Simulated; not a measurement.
Task: These are the eigenvalues of the occupied orbitals of an atom or ion with whole-number occupations (eV). All-electron calculation, scalar-relativistic Kohn-Sham, r2SCAN, spin-polarised, spherical densities, finite nucleus; meta-GGA in the generalised Kohn-Sham scheme; Fermi nuclear charge, rms radius of each element as measured or else 0.836 A^(1/3) + 0.57 fm. Program: a radial shooting solver on a logarithmic mesh with Libxc functionals.

orbital  eigenvalue
1s down   -161814.8
1s up     -161814.8
2s up     -31993.34
2s down   -31993.30
2p up     -25075.48
2p down   -25075.45
3s down   -8441.782
3s up     -8441.780
3p down   -6571.149
3p up     -6571.148
3d up     -5270.990
3d down   -5270.975
4s up     -2338.480
4s down   -2338.463
4p up     -1729.875
4p down   -1729.863
4d up     -1231.954
4d down   -1231.935
4f up     -745.8148
4f down   -745.7971
5s up     -576.4120
5s down   -576.3524
5p up     -379.6466
5p down   -379.6039
5d up     -204.4230
5d down   -204.3935
6s up     -105.1464
6s down   -104.8900
6p up      -57.4157
6p down    -56.7675
5f up      -43.6723
5f down    -43.5352
7s up      -21.8935
7s down    -21.2352
6d up      -20.2077

Which element is it, and in what charge state? The configuration may be excited. Open shells, if any, are filled with parallel spins first.

Result: Z = 105, dubnium, charge +2: Db2+ in [Rn] 5f14 6d1 7s2. The list shows which subshells hold electrons but not how many an open one holds; the 1s level, -5946.6 hartree, gives Z - s = 109.1 by -(Z - s)^2/2, which with screening and relativity narrows Z to a few neighbours, and the depths of the outer levels then fix element, charge and occupations together.

Timing: the run behind this took 0.35 s (wall time) on one thread (processor not recorded).
